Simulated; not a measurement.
`C[S][Mg][O][SiH3]` + `[SiH3]C[AsH2]` → `[SiH3]C[AsH][SiH3]` + `C[S][Mg][OH]`  (ligand exchange at the Si–O bond)

Calculated with an electronic-structure code (gas phase, PBE0-D4/def2-TZVP geometries, no zero-point term in ΔE). CCSD(T)/CBS adds triple-zeta CCSD(T) − MP2 to the extrapolated MP2 energy (def2 sets, frozen cores). Functionals use def2-TZVPP. For As, Mg outer-core shells are correlated without core-valence functions, which leaves a few kJ/mol of doubt a bond. Scalar relativity is left out up to krypton. One conformer a species, not always the lowest.

```csv
level,ΔE (kcal/mol),difference from CCSD(T)/CBS
r2SCAN-D4,22.0,-1.0
PBE0-D4,19.6,-3.4
B2PLYP,24.0,1.0
PBE,19.0,-4.0
PBE0,20.4,-2.6
CCSD(T)/def2-TZVPP,23.4,0.4
HF/def2-QZVPP,29.8,6.8
MP2/def2-QZVPP,22.9,-0.1
SCS-MP2/def2-QZVPP,24.7,1.7
CCSD/CBS(def2),23.8,0.8
CCSD(T)/CBS,23.0,0
```

Largest T1 diagnostic among the species: 0.011.

In def2-TZVPP, CCSD(T) changes the Hartree–Fock value by −5.7 kcal/mol (the triples alone add −0.8 kcal/mol) and MP2 changes it by −6.2 kcal/mol. The D4 term adds −1.4 kcal/mol with B3LYP and −0.8 kcal/mol with PBE0; it sums over pairs of atoms, weighted by their polarisabilities, and B3LYP, whose exchange is more repulsive, gets the larger term. From PBE to PBE0 (25 % exact exchange), in def2-TZVPP and without D4, ΔE moves by +1.5 kcal/mol.

B3LYP here is the variant with VWN-RPA as its local correlation; programs differ in this.

CCSD(T)/CBS has its own doubt, a few kJ/mol and more with outer-core shells, so smaller differences from it don't rank the levels.

Wall times of runs on species here (8 to 13 atoms): PBE0-D4/def2-TZVPP single point (4 runs), 2.8 to 6 s each on 2 to 4 threads; CCSD(T)/def2-TZVPP single point (4 runs), 15 s to 6.6 min each on 2 to 4 threads, plus one NVIDIA H100 GPU for one of the runs. They ran on AMD EPYC 7R13 or Arm Neoverse V1 (where recorded). Some hosts and some GPUs were shared, and the program was a development build.
